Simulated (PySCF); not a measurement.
Isomers of C7H9N.

All values: PBE0/def2-SVPD (PySCF) at GFN2-xTB geometries, gas phase, one conformer each. Core orbitals are frozen in the response; Δα² is half the sum of the squared differences of the principal polarisabilities.

Question: Rank by HOMO energy, highest first.
A. `[CH2:1]=[N:2][C@@:3]12[C@H:4]3[CH2:5][C@@H:6]1[C@@H:7]2[CH2:8]3` with C1–N2–C3–C4 0°
B. `c1ccc(N)cc1C`
C. `[CH3:1][CH:2]=[C:3]=[CH:4][C@H:5]([CH3:6])[C:7]#[N:8]` with C3–C4–C5–C6 -130°
D. `[CH3:1][NH:2][c:3]1[cH:4][cH:5][cH:6][cH:7][cH:8]1` with C1–N2–C3–C4 -17° (N-methylaniline)
E. `[H]\[N:8]=[CH:7]/[CH:6]=[CH:5]/[CH:4]=[CH:3]/[CH:2]=[CH2:1]` with C1–C2–C3–C4 180°, C3–C4–C5–C6 180°, C5–C6–C7–N8 180°
F. `[CH3:1][C:2]1=[CH:3][CH2:4][C@H:5]([C:6]#[N:7])[CH2:8]1` with C2–C3–C4–C5 -9°, C3–C4–C5–C6 136°, C4–C5–C8–C2 -14°, C1–C2–C8–C5 -172°

Answer: D (-5.71 eV), B (-5.85 eV), E (-6.50 eV), A (-6.66 eV), F (-7.21 eV), C (-7.67 eV).

Question: Rank by polarisability anisotropy Δα, lowest first.
A. `[H]\[N:8]=[CH:7]/[CH:6]=[CH:5]/[CH:4]=[CH:3]/[CH:2]=[CH2:1]` with C1–C2–C3–C4 180°, C3–C4–C5–C6 180°, C5–C6–C7–N8 180°
B. `[CH:1]#[C:2][CH2:3][N:4]([CH3:5])[CH2:6][C:7]#[CH:8]` with C2–C3–N4–C5 68°, C3–N4–C6–C7 -62°
C. `[CH3:1][NH:2][c:3]1[cH:4][cH:5][cH:6][cH:7][cH:8]1` with C1–N2–C3–C4 -17°
D. `[CH2:1]=[N:2][C@@:3]12[C@H:4]3[CH2:5][C@@H:6]1[C@@H:7]2[CH2:8]3` with C1–N2–C3–C4 0°
E. `[CH3:1][CH2:2][c:3]1[cH:4][cH:5][cH:6][cH:7][n:8]1` with C1–C2–C3–C4 -85° (2-ethylpyridine)
F. `Cc1cccc(N)c1`

Answer: D (5.14 Å³), B (5.88 Å³), E (6.44 Å³), F (8.01 Å³), C (8.43 Å³), A (27.25 Å³).

All values together:

```tsv
SMILES	μ (D)	HOMO (eV)	LUMO (eV)	α (Å³)	Δα (Å³)
CC1=CC[C@H](C#N)C1	4.41	-7.21	0.25	12.16	4.59
CCc1ccccn1	1.84	-7.26	-0.70	12.79	6.44
C#CCN(C)CC#C	0.61	-6.68	0.46	12.95	5.88
Cc1cccc(N)c1	1.49	-5.85	0.03	13.45	8.01
C=N[C@@]12[C@H]3C[C@@H]1[C@@H]2C3	1.32	-6.66	-0.31	12.54	5.14
CC=C=C[C@H](C)C#N	4.55	-7.67	-0.23	13.63	8.70
[H]\N=C/C=C/C=C/C=C	3.56	-6.50	-2.23	19.04	27.25
CNc1ccccc1	1.87	-5.71	-0.01	13.48	8.43
```

Conformers: `[CH3:1][C:2]1=[CH:3][CH2:4][C@H:5]([C:6]#[N:7])[CH2:8]1` with C2–C3–C4–C5 -9°, C3–C4–C5–C6 136°, C4–C5–C8–C2 -14°, C1–C2–C8–C5 -172°; `[CH3:1][CH2:2][c:3]1[cH:4][cH:5][cH:6][cH:7][n:8]1` with C1–C2–C3–C4 -85°; `[CH:1]#[C:2][CH2:3][N:4]([CH3:5])[CH2:6][C:7]#[CH:8]` with C2–C3–N4–C5 68°, C3–N4–C6–C7 -62°; `[CH2:1]=[N:2][C@@:3]12[C@H:4]3[CH2:5][C@@H:6]1[C@@H:7]2[CH2:8]3` with C1–N2–C3–C4 0°; `[CH3:1][CH:2]=[C:3]=[CH:4][C@H:5]([CH3:6])[C:7]#[N:8]` with C3–C4–C5–C6 -130°; `[H]\[N:8]=[CH:7]/[CH:6]=[CH:5]/[CH:4]=[CH:3]/[CH:2]=[CH2:1]` with C1–C2–C3–C4 180°, C3–C4–C5–C6 180°, C5–C6–C7–N8 180°; `[CH3:1][NH:2][c:3]1[cH:4][cH:5][cH:6][cH:7][cH:8]1` with C1–N2–C3–C4 -17°.

Run times: 8 timed runs behind this (TDDFT PBE0/def2-SVPD; inputs of 17 atoms) took 38 s to 2 min of wall time each (median 43 s), on one thread of Arm Neoverse V1 or Intel Xeon Platinum 8259CL (where recorded). Some hosts were shared, so the times are rough.
